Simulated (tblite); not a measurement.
Start geometry of `Clc1cc(C2CC2)ccp1` from a force field or distance geometry (Å):
```
atom  x, y, z in Å
Cl1    3.194   -1.622    1.742
C2     2.383   -0.445    0.742
C3     1.014   -0.554    0.581
C4     0.180    0.316   -0.202
C5    -1.328    0.100   -0.305
C6    -1.936   -1.282   -0.358
C7    -2.146   -0.405    0.844
C8     0.770    1.407   -0.878
C9     2.118    1.761   -0.903
P10    3.417    0.852   -0.005
H11    0.513   -1.382    1.090
H12   -1.844    0.832   -0.935
H13   -2.777   -1.442   -1.011
H14   -1.287   -2.150   -0.256
H15   -1.658   -0.669    1.777
H16   -3.135    0.021    1.006
H17    0.093    2.042   -1.462
H18    2.422    2.627   -1.479
```

**Question.** What comes out of this run: GFN2-xTB geometry optimisation, gas phase (tblite)?

**Answer.** 
```
atom  x, y, z in Å
Cl1    3.1429   -1.5687    1.6944
C2     2.3115   -0.4060    0.7042
C3     0.9489   -0.5457    0.5633
C4     0.1629    0.3145   -0.2001
C5    -1.2959    0.1106   -0.3112
C6    -1.8945   -1.2735   -0.3424
C7    -2.1060   -0.4067    0.8513
C8     0.7390    1.3894   -0.8767
C9     2.0812    1.6909   -0.8561
P10    3.3204    0.8238   -0.0080
H11    0.4780   -1.3713    1.0781
H12   -1.7821    0.8510   -0.9353
H13   -2.7254   -1.4453   -1.0096
H14   -1.2244   -2.1153   -0.2621
H15   -1.5832   -0.6432    1.7653
H16   -3.0838    0.0218    1.0098
H17    0.0843    2.0283   -1.4564
H18    2.4173    2.5519   -1.4202
```

The energy falls by 8.1 kcal/mol over 32 L-BFGS steps, the largest force on an atom goes from 2.30 to 0.009 eV/Å, and the atoms move by 0.065 Å rms after alignment. The bond that changes most is C9–P10 (ends: aromatic CH carbon; phosphorus bonded to 2 C), which shortens by 0.089 Å. Bonds longer at the end by more than 0.005 Å: 1 of 19; shorter: 15. Among the angles that change most is C4–C8–C9, from 127.5° to 124.4°. Rotational constants go from 1460, 663.6, 473.3 to 1539, 692.8, 496.3 MHz. The orientation of the end geometry is arbitrary; only internal coordinates are fixed.

The run took 0.25 s of wall time on Intel Xeon 6975P-C, one thread, on a shared host.

Its GFN2-xTB frequencies are all real (lowest 61 cm⁻¹). The numbers are those of one conformer.

The numbers are calculated, not measured.
